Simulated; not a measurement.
C6H13Te, charge +1, singlet, at a GFN2-xTB geometry (a state made from the parent by changing its charge) (all electrons, no relativity); R2SCAN/3-21G.

The program was given this input:
Input:
```yaml
crystal:
  periodic: [false, false, false]
  atoms:
    - {symbol: C, position_ang: [1.65639927, -0.53950769, -1.06783427]}
    - {symbol: C, position_ang: [2.01394217, -0.05564950, 0.26002479]}
    - {symbol: C, position_ang: [2.10320136, -0.95431061, 1.44412771]}
    - {symbol: Te, position_ang: [0.00312691, 0.71160316, -0.37816026]}
    - {symbol: C, position_ang: [-1.28741786, -0.94130866, 0.39620253]}
    - {symbol: C, position_ang: [-2.38415573, -1.20052357, -0.62075328]}
    - {symbol: C, position_ang: [-1.82321391, -0.55754762, 1.76256507]}
    - {symbol: H, position_ang: [2.15713763, -0.11494546, -1.92805634]}
    - {symbol: H, position_ang: [1.38223245, -1.58180518, -1.17568321]}
    - {symbol: H, position_ang: [2.67604522, 0.80429317, 0.29694005]}
    - {symbol: H, position_ang: [1.42988114, -1.80531822, 1.38046159]}
    - {symbol: H, position_ang: [1.92974543, -0.41480070, 2.37335472]}
    - {symbol: H, position_ang: [3.12339219, -1.34075194, 1.48592398]}
    - {symbol: H, position_ang: [-0.61999619, -1.80549726, 0.46508670]}
    - {symbol: H, position_ang: [-2.98865258, -2.04043820, -0.28176385]}
    - {symbol: H, position_ang: [-1.97539430, -1.45265812, -1.59918386]}
    - {symbol: H, position_ang: [-3.04175095, -0.33888692, -0.72362284]}
    - {symbol: H, position_ang: [-1.02017358, -0.36512794, 2.47316404]}
    - {symbol: H, position_ang: [-2.42666138, -1.37731673, 2.14916644]}
    - {symbol: H, position_ang: [-2.46093639, 0.32297557, 1.70255057]}
basis:
  gaussian:
    orbitals: 3-21G.json
    nuclear_model: gaussian
hamiltonian:
  xc: r2scan
total_charge: 1
```
The basis file holds 3-21G in the JSON format of the Basis Set Exchange.

It wrote (shortened):

```
Functional definition: r2SCAN
1620 factors; their error is unknown
mean field evaluation 1: about -185571.6392 eV, gradient 9.3e1 eV
mean field evaluation 2: about -185542.7316 eV, gradient 1.3e2 eV
mean field evaluation 4: about -185593.1037 eV, gradient 1.6e1 eV
mean field evaluation 8: about -185593.9039 eV, gradient 2.2e-1 eV
mean field evaluation 16: about -185593.7236 eV, gradient 2.4e-4 eV
a density is far from that of the atoms, so the factors are made again for it
1538 factors; integrals over basis functions are off by at most 1.0e-4 eV
mean field -185593.72085014 eV, -6820.4434413005 hartree, gradient 1.9e-5 eV, S^2 0.000000; 0 other end points of the search recorded, 0 dependent functions left out
reference -185593.72085834 eV, -6820.4434416015 hartree; 50, 50 occupied and 63, 63 virtual orbitals, 1538 factors
Total energy: -185593.72085834 eV, -6820.4434416015 hartree
```
